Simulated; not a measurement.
Consider the substitution at a C–C bond: `C=C(Br)CO` + `CB(O)S` → `CB(O)SCO` + `C=CBr`.

Isolated molecules relaxed with PBE0-D4/def2-TZVP; ΔE leaves out vibrations. CBS: MP2 limit from def2 TZ/QZ plus the TZ coupled-cluster correction, frozen cores. For Br outer-core shells are correlated without core-valence functions, which leaves a few kJ/mol of doubt a bond. Scalar relativity is left out up to krypton. Each species was taken in one conformer, which may not be the lowest.

```json
{"species": "`C=C(Br)CO`", "CCSD(T)/def2-TZVPP energy (Eh)": "-2764.91993"}
{"species": "`CB(O)S`", "CCSD(T)/def2-TZVPP energy (Eh)": "-538.78890"}
{"species": "`CB(O)SCO`", "CCSD(T)/def2-TZVPP energy (Eh)": "-653.14927"}
{"species": "`C=CBr`", "CCSD(T)/def2-TZVPP energy (Eh)": "-2650.54925"}
```

Question: Work out ΔE.

Answer: ΔE = (-653.14927) + (-2650.54925) − (-2764.91993) − (-538.78890) = 0.01031 Eh = +27.1 kJ/mol. CCSD(T)/CBS gives +24.9 kJ/mol.

Largest T1 diagnostic among the species: 0.012.

From PBE to PBE0 (25 % exact exchange), in def2-TZVPP and without D4, ΔE moves by +4.1 kJ/mol.

Wall times of runs on species here: PBE0-D4/def2-TZVP vibrational analysis (3 runs), 29 s to 2.7 min each. They ran on 2 to 4 threads of Arm Neoverse V2 (where recorded). Some shared hosts; development build.
